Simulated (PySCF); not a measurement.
# Computed data sheet: `[CH3][Zr]([CH3])([CH3])[CH3]` (ZrMe4)

Compound: ZrMe4, C4H12Zr (singlet state).
Bonds: Zr1–C2, Zr1–C6, Zr1–C10, Zr1–C14. Hydrogens: H3, H4, H5 on C2; H7, H8, H9 on C6; H11, H12, H13 on C10; H15, H16, H17 on C14.

From PBE0-D3(BJ)/def2-SVP geometry optimisation, gas phase, def2 core potentials past Kr (PySCF):

- Rotational constants A, B, C: 2.293, 2.288, 2.284 GHz

**B3LYP/def2-SVPD ground state and vertical TDDFT (core frozen in the response) (PySCF)**

- Dipole moment: 0.01 D
- HOMO energy: -7.20 eV
- LUMO energy: -0.99 eV
- HOMO–LUMO gap: 6.21 eV
- Lowest singlet excitation: 4.65 eV (267 nm, f = 0.000 summed over 3 states within 0.01 eV)
- Lowest triplet excitation (Tamm–Dancoff): 4.42 eV
- Static isotropic polarisability: 102.5 au

From KT2/pcSseg-1 (def2-TZVP on Zr) ground state and GIAO shieldings (PySCF):

- 13C chemical shifts (computed TMS as zero) by class: 45.5 (C2/C6/C10/C14) ppm
- 1H chemical shifts (computed TMS as zero) by class: 1.24 (H3/H4/H5/H7/H8/H9/H11/H12/H13/H15/H16/H17) ppm

Monoisotopic mass from the formula: 149.9986 u.

S1 lies 1.56 eV below the HOMO–LUMO gap. In wavenumbers S1 is 37500 cm⁻¹ (1 eV = 8065.54 cm⁻¹). The principal polarisabilities are 102.5, 102.5 and 102.6 au; their mean is the isotropic value. With B = h/(8π²I), that is 505.379 GHz u Å² over I, the principal moments of inertia are 220.4, 220.8 and 221.3 u Å² (most abundant isotopes); the inertial defect Ic − Ia − Ib is -219.9 u Å² (zero for a rigid planar frame, negative otherwise). The polarisability is 15.19 Å³ as a volume (1 au = 0.148185 Å³). No computed singlet falls in the visible range (750 to 380 nm, 1.65 to 3.26 eV); S1 lies 1.39 eV above its blue end. The vertical singlet–triplet gap S1 − T1 is 0.23 eV (TDDFT singlet less Tamm–Dancoff triplet). The rotational constants are those of a nearly spherical top.

Atoms past krypton carry effective core potentials; spin–orbit coupling is left out. Atoms bound to Zr lack the heavy atom's spin–orbit term in their shielding, so their NMR values are less reliable.

For the geometry optimisation (PBE0-D3(BJ)/def2-SVP), time: 9.6 min wall; peak memory 0.58 GiB. Hardware: one thread, Intel Xeon at 2.50 GHz (x86_64), shared host with 64 logical CPUs at a one-minute load of 57.
